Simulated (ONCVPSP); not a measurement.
**francium: one change to an ONCV potential, before and after**

| Quantity | Value |
| --- | --- |
| Element | francium (Fr) |
| Generator | ONCVPSP 4.0.1 |
| Type | optimised norm-conserving Vanderbilt (ONCV) |
| Functional | LDA (Perdew-Zunger) |
| Relativity | scalar-relativistic |
| Frozen core | [Xe] 4f14 5d10 |
| Valence charge | 9 |
| Reference configuration | 6s2 6p6 7s0.75 (charge +0.25) |
| Partial waves | 6s+7s: rc 3.15 bohr, ncon 4, nbas 9, qcut 3.5 1/bohr, 2 projectors; 6p: rc 2.90 bohr, ncon 4, nbas 7, qcut 5.1 1/bohr, 2 projectors, debl 2.4 Ha; d scattering state at 0.18 Ha: rc 2.85 bohr, ncon 4, nbas 8, qcut 2.9 1/bohr, 1 projector; f scattering state at 0.28 Ha: rc 3.05 bohr, ncon 3, nbas 6, qcut 3.5 1/bohr, 2 projectors, debl 2 Ha |
| Local potential | polynomial inside 2.70 bohr (lpopt 3, dvloc0 1 Ha) |
| Core correction | Teter function, fcfact 4.75, rcfact 1.75 |

In the d channel the program set the typed energies aside and used 0.050 Ha.

Change: core correction Teter function, fcfact 5.5, rcfact 1.5.

Cutoffs: the cutoffs (Ha) at which the residual kinetic energy of the hardest occupied pseudo-wave falls to 1 and 0.1 mHa per electron; they do not see the model core or the augmentation charge, which bear on the density cutoff. Errors are all-electron minus pseudo energies relative to the spin-unpolarised reference configuration.

Task: Predict the effect on cutoff, ghosts and configuration errors.

Result: The potential gets neither clearly harder nor softer (6.9 Ha and 8.9 Ha → 6.9 Ha and 8.9 Ha); of the 4 tests that both files solve, the error grows in 0 and shrinks in 2 by more than 15 % and 0.3 meV (median size 1.8 → 0.6 meV); neither file shows a bound ghost. A model core, the more so a compact one, raises the density cutoff, which this test does not measure.

| quantity | base | changed |
| --- | --- | --- |
| cutoff, loose | 6.9 Ha | 6.9 Ha |
| cutoff, tight | 8.9 Ha | 8.9 Ha |
| bound ghosts | none | none |
| GHOST(+) flags under 300 eV | none | none |
| error for 6s2 6p6 7s1, meV [ΔE -0.70 eV] | 0.0 | 0.0 |
| error for 6s2 6p6 7s0, meV [ΔE 3.50 eV] | -3.3 | -1.1 |
| error for 6s2 6p6 7s0.5, meV [ΔE 0.93 eV] | -0.2 | -0.1 |
| error for 6s2 6p5 7s1, meV [ΔE 15.75 eV] | -54 | -34 |
| s: phases at 3.19 bohr within 0.05 rad from the reference energy up to (Ha; the scan ends near 5) | 1.9 | 1.9 |
| p: phases at 2.95 bohr within 0.05 rad from the reference energy up to (Ha; the scan ends near 5) | 4.5 | 4.5 |
| d: phases at 2.90 bohr within 0.05 rad from the reference energy up to (Ha; the scan ends near 5) | n/a | n/a |
| f: phases at 3.09 bohr within 0.05 rad from the reference energy up to (Ha; the scan ends near 5) | 0.7 | 0.7 |
| rms error of d²Exc/dni dnj with the model core, mHa | 2.65 | 1.44 |

Base: The cutoffs count occupied waves only; projector 2 of the f channel, the hardest unoccupied one, needs 33 Ha at the loose tolerance. Changed file: The cutoffs count occupied waves only; projector 2 of the f channel, the hardest unoccupied one, needs 33 Ha at the loose tolerance.

Timing: two timed runs behind this took 3.8 s of wall time each, on one thread (processor not recorded).
